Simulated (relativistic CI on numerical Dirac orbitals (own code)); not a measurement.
**Level scheme of Fm2+**

These numbers are calculated, not measured: Dirac-Coulomb-Breit CI, orbitals from a KLI potential per configuration, model QED (radiative potential, 1s self-energy scaled to tabulated hydrogen-like ionisation energies), valence Slater integrals scaled by 0.85, P86 correlation energy added to each configuration (own radial code, finite nucleus).

CI space (outside the closed core [Xe] 4f14 5d10 6s2): 5f12 6p6, 5f11 6p6 7s, 5f11 6p6 6d, 5f11 6p6 7p, 5f11 6p6 8s, 5f11 6p6 7d, 5f12 6p5 6d, 5f11 6p6 8p, 5f10 6p6 7s 7p, 5f11 6p6 9s, 5f11 6p6 8d, 5f11 6p6 5g, 5f11 6p6 9d, 5f11 6p6 6g, 5f13 6p5, 5f12 6p5 7s. Double excitations out of closed p, d and f shells are left out; levels of such configurations are missing from the list, as are those of other unlisted configurations, and high levels can miss mixing partners.

The lowest level is 5f12 6p6 3H_6, with 97 % of that term; Hund's rules for 5f12 6p6 give 3H with J = 6, in agreement.

| No. | Configuration | Term | J | E (cm⁻¹) | % | Next component (%) | Landé g |
| --- | --- | --- | --- | --- | --- | --- | --- |
| 1 | 5f12 6p6 | 3H | 6 | 0.0 | 97 | 3 1I | 1.162 |
| 2 | 5f12 6p6 | 3F | 4 | 3044.1 | 59 | 36 1G | 1.138 |
| 3 | 5f12 6p6 | 1D | 2 | 12586.0 | 47 | 40 3F | 0.930 |
| 4 | 5f12 6p6 | 3H | 5 | 13090.8 | 100 |  | 1.032 |
| 5 | 5f11 6p6 7s | 5I° | 8 | 16102.9 | 89 | 10 3K° | 1.236 |
| 6 | 5f12 6p6 | 3F | 4 | 16342.1 | 35 | 34 3H | 1.019 |
| 7 | 5f12 6p6 | 3F | 3 | 17366.5 | 100 |  | 1.083 |
| 8 | 5f11 6p6 7s | 3I° | 7 | 17666.1 | 65 | 23 5I° | 1.135 |
| 9 | 5f11 6p6 6d | 5G° | 6 | 21829.4 | 66 | 14 5H° | 1.282 |
| 10 | 5f11 6p6 6d | 5H° | 7 | 23332.0 | 71 | 14 5I° | 1.245 |
| 11 | 5f11 6p6 6d | 3L° | 9 | 25121.4 | 44 | 28 5L° | 1.127 |
| 12 | 5f11 6p6 7s | 3G° | 5 | 25263.4 | 40 | 38 5F° | 1.240 |
| 13 | 5f11 6p6 7s | 3F° | 4 | 26087.8 | 25 | 21 1G° | 1.046 |
| 14 | 5f11 6p6 6d | 5I° | 8 | 26250.7 | 44 | 26 5K° | 1.179 |
| 15 | 5f12 6p6 | 3P | 2 | 26965.6 | 53 | 42 3F | 1.124 |
| 16 | 5f11 6p6 7s | 3H° | 6 | 27127.5 | 48 | 20 5G° | 1.178 |
| 17 | 5f11 6p6 6d | 5L° | 10 | 27209.8 | 89 | 11 3M° | 1.188 |
| 18 | 5f11 6p6 7s | 1H° | 5 | 27521.1 | 23 | 22 3H° | 1.050 |
| 19 | 5f12 6p6 | 3P | 0 | 28816.1 | 80 | 19 1S |  |
| 20 | 5f11 6p6 6d | 5K° | 9 | 28991.0 | 68 | 29 3L° | 1.182 |
| 21 | 5f12 6p6 | 3H | 4 | 29007.7 | 61 | 34 1G | 0.891 |
| 22 | 5f11 6p6 7s | 5I° | 7 | 29265.2 | 71 | 25 3I° | 1.164 |
| 23 | 5f11 6p6 6d | 5G° | 5 | 29653.7 | 35 | 22 3G° | 1.154 |
| 24 | 5f11 6p6 7s | 3P° | 2 | 29708.1 | 35 | 28 5S° | 1.494 |
| 25 | 5f11 6p6 7s | 3I° | 6 | 29985.6 | 53 | 36 5I° | 1.048 |
| 26 | 5f11 6p6 6d | 3F° | 4 | 30263.7 | 28 | 23 5D° | 1.215 |
| 27 | 5f11 6p6 7s | 3D° | 1 | 30292.3 | 31 | 22 1P° | 1.021 |
| 28 | 5f11 6p6 6d | 3K° | 8 | 30659.7 | 43 | 39 5I° | 1.162 |
| 29 | 5f11 6p6 6d | 5H° | 6 | 30699.3 | 26 | 24 3H° | 1.181 |
| 30 | 5f12 6p6 | 1I | 6 | 31162.8 | 97 | 3 3H | 1.004 |

Energies count from the lowest computed level; ° marks odd parity.

The mean weight of the leading LS term, summed over parents, in these 30 levels is 57 %, and that of the leading jj configuration (from the same eigenvectors) 85 %, so jj coupling describes them better and the LS labels are nominal.

Correlation outside the listed configurations is missing or only estimated: errors of thousands of cm⁻¹ between configurations and terms are usual at this charge. Rates and lifetimes follow the computed energies and can be off by large factors. The fine structure of a lone outer electron comes out too small, for d and f at times inverted, and misplaced configurations move strength between like terms.

LS names give the leading component of a level, which can be under half, so a name can repeat, a term be missing and a line seem to break the LS rules.

Run time: the run behind this took 5.5 s (wall time) on one thread of Intel Xeon 6975P-C (Granite Rapids). The host was shared, so the time is rough.
